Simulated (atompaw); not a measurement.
Pseudopotential generation for Ta (Z = 73): PAW (atompaw), PBE, scalar-relativistic.

atompaw 4.2.0.5 input, output lines left out:

```
Ta 73
GGA-PBE scalarrelativistic loggrid 2001 logderivrange -7 5 301
6 6 5 4 0 0
6 0 1.5
6 1 0.5
5 2 3
0 0 0
c
c
c
c
v
v
c
c
c
v
v
c
c
v
c
2
3.00 2.55 2.45 1.95
n
n
y
1.4
n
custom rrkj vanderbiltortho besselshape
bessel
1.60
3.00
1.65
2.00
3.00
3.00
```

All-electron outer shells of the reference configuration (PBE, scalar-relativistic, ld1.x):

| shell | level (eV) | outermost node (bohr) | outermost maximum (bohr) |
| --- | --- | --- | --- |
| 4d | -222.98 | 0.22 | 0.46 |
| 5s | -73.79 | 0.54 | 0.98 |
| 5p | -40.18 | 0.58 | 1.13 |
| 4f | -25.49 | – | 0.44 |
| 6s | -5.95 | 1.32 | 2.74 |
| 5d | -4.26 | 0.65 | 1.58 |
| 6p | -1.77 | 1.59 | 3.80 |

Problem. Does the generator finish with these settings?

Solution. Yes, a potential is produced.

Problem. Estimate the cutoffs (Ry, on a coarse ladder) from which the occupation-weighted sum of valence levels, in a spherical-Bessel basis at the reference potential, stays within 10 and 1 mRy of its value at 400 Ry.

Solution. 30 Ry and 50 Ry.

Problem. What does a ghost test show?

Solution. No extra level below or beside the all-electron valence levels (s, p, d, f tested).

Problem. Is the overlap operator S = 1 + Σ q|β⟩⟨β| positive definite (Bessel basis up to 400 Ry)?

Solution. Yes: its lowest eigenvalue is 0.12 (p channel).

Cost: the atompaw run behind this took 22 s of wall time on one thread (processor not recorded).
